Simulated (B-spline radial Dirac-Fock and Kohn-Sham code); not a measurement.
## K-line shifts caused by a second vacancy in Th⁴⁺

System: the Th⁴⁺ ion, configuration 1s2 2s2 2p6 3s2 3p6 3d10 4s2 4p6 4d10 4f14 5s2 5p6 5d10 6s2 6p6.

Model: ΔSCF Dirac-Fock with Breit, self-energy and vacuum polarisation, finite nucleus, configuration average. Program: a radial finite-basis atomic code. Each two-hole energy is an average over J within one jj subconfiguration, not an observable level; in light atoms, where LS coupling holds, the j-resolved values are not observed lines, and for a K spectator the Kα1 hypersatellite is nearly forbidden. No correlation.

Lines without a spectator: Kα2 (K-L2) 89949.6 eV, Kα1 (K-L3) 93342.2 eV, Kβ3 (K-M2) 104804.6 eV, Kβ1 (K-M3) 105588.7 eV. Shifts in eV with one spectator hole (a dash: not computed, or left out as unreliable):

| spectator hole | Kα2 | Kα1 | Kβ3 | Kβ1 |
| --- | --- | --- | --- | --- |
| K (1s) | +1347.4 | +1507.3 | +1761.9 | +1800.3 |
| L2 (2p1/2) | +187.8 | +270.1 | – | +471.3 |
| L3 (2p3/2) | +110.2 | +132.9 | +300.5 | – |
| M2 (3p1/2) | – | +45.9 | +79.0 | +94.7 |
| M3 (3p3/2) | +18.33 | – | +56.3 | +59.2 |
| M4 (3d3/2) | +5.27 | +2.59 | – | – |
| M5 (3d5/2) | -1.08 | +4.41 | – | – |
